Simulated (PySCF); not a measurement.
Job file and geometry (Å, from GFN2-xTB) of an NMR shielding run on SMILES F[SiH2][Se]CC[SiH3], C2H9FSeSi2, GIAO PBE0/pcSseg-1 NMR shielding, non-relativistic, gas phase (PySCF 2.14.0, density-fitted response routines); density fitting, a coarse starting grid and PySCF grid level 2 are the driver's defaults:

```
$ OMP_NUM_THREADS=1 python probes_run.py task.json out

{"job": {"kind": "nmr", "xc": "PBE0", "basis": "pcSseg-1"}, "charge": 0, "multiplicity": 1}
F      2.691705    -0.884639     0.948214
Si     2.782473     0.437101     0.031927
Se     1.674472     0.165669    -1.917292
C     -0.185395     0.442384    -1.245946
C     -0.657890    -0.655043    -0.324366
Si    -2.436119    -0.343049     0.287870
H      2.137447     1.452666     0.847747
H      4.189325     0.602011    -0.262658
H     -0.186523     1.416677    -0.755440
H     -0.795882     0.500974    -2.147647
H     -0.610067    -1.612728    -0.846038
H      0.012215    -0.733488     0.534208
H     -2.796620    -1.408806     1.220586
H     -3.342196    -0.328355    -0.861373
H     -2.481359     0.956616     0.962640
```

**Question.** What does the program print?

**Answer.** 
```
coarse grid: 58064 points
cycle   1  E = -3160.9927589764  dE = -7.513e-01  |g| = 8.617e-01  |ddm| = 3.544e+00
cycle   2  E = -3160.9306283492  dE =  6.213e-02  |g| = 9.473e-01  |ddm| = 1.074e+00
cycle   3  E = -3161.0555256252  dE = -1.249e-01  |g| = 2.140e-01  |ddm| = 7.613e-01
cycle   4  E = -3161.0622263505  dE = -6.701e-03  |g| = 3.325e-02  |ddm| = 1.527e-01
cycle   5  E = -3161.0623876543  dE = -1.613e-04  |g| = 1.064e-02  |ddm| = 3.320e-02
cycle   6  E = -3161.0624149694  dE = -2.732e-05  |g| = 1.953e-03  |ddm| = 1.005e-02
cycle   7  E = -3161.0624155020  dE = -5.326e-07  |g| = 5.937e-04  |ddm| = 2.171e-03
final grid: 119296 points
cycle   8  E = -3161.0624533397  dE =  7.847e-09  |g| = 8.296e-04  |ddm| = 2.414e-03
cycle   9  E = -3161.0624531428  dE =  1.969e-07  |g| = 1.217e-03  |ddm| = 1.969e-03
cycle  10  E = -3161.0624535104  dE = -3.676e-07  |g| = 7.714e-05  |ddm| = 1.146e-03
cycle  11  E = -3161.0624535120  dE = -1.575e-09  |g| = 8.377e-06  |ddm| = 8.747e-05
cycle  12  E = -3161.0624535120  dE = -9.550e-12  |g| = 3.907e-06  |ddm| = 1.291e-05
converged SCF energy = -3161.0624535120

GIAO shielding tensors (ppm)
atom      isotropic    diamagn.    paramagn.     s11        s22        s33       span
  0 F      359.014     471.318    -112.304    320.280    343.112    413.649     93.370
  1 Si     327.805     877.412    -549.606    237.983    356.098    389.334    151.351
  2 Se    1675.930    3001.697   -1325.767   1271.155   1770.540   1986.095    714.940
  3 C      151.791     249.658     -97.867    127.122    152.193    176.057     48.936
  4 C      166.625     254.178     -87.553    149.614    161.225    189.034     39.420
  5 Si     421.915     879.931    -458.016    394.083    405.085    466.576     72.492
  6 H       25.814      29.734      -3.920     22.066     24.411     30.966      8.900
  7 H       25.932      26.794      -0.862     21.186     24.213     32.397     11.211
  8 H       28.765      32.771      -4.006     21.840     29.390     35.064     13.224
  9 H       29.056      31.435      -2.379     21.918     29.278     35.973     14.055
 10 H       30.201      32.212      -2.011     25.377     30.459     34.766      9.389
 11 H       30.442      34.303      -3.861     23.936     32.332     35.057     11.122
 12 H       27.736      28.749      -1.013     24.132     25.350     33.726      9.595
 13 H       27.985      28.984      -0.998     24.402     26.293     33.260      8.858
 14 H       27.964      29.327      -1.362     24.374     26.688     32.831      8.457
```

Relativistic effects, spin–orbit coupling among them, are left out; they matter for Se and for the light atoms bonded to it.

Size and cost of the density-fitted run: 185 basis functions, 54 s wall time on 1 thread of an Arm Neoverse N1, shared host; peak memory 0.98 GiB.
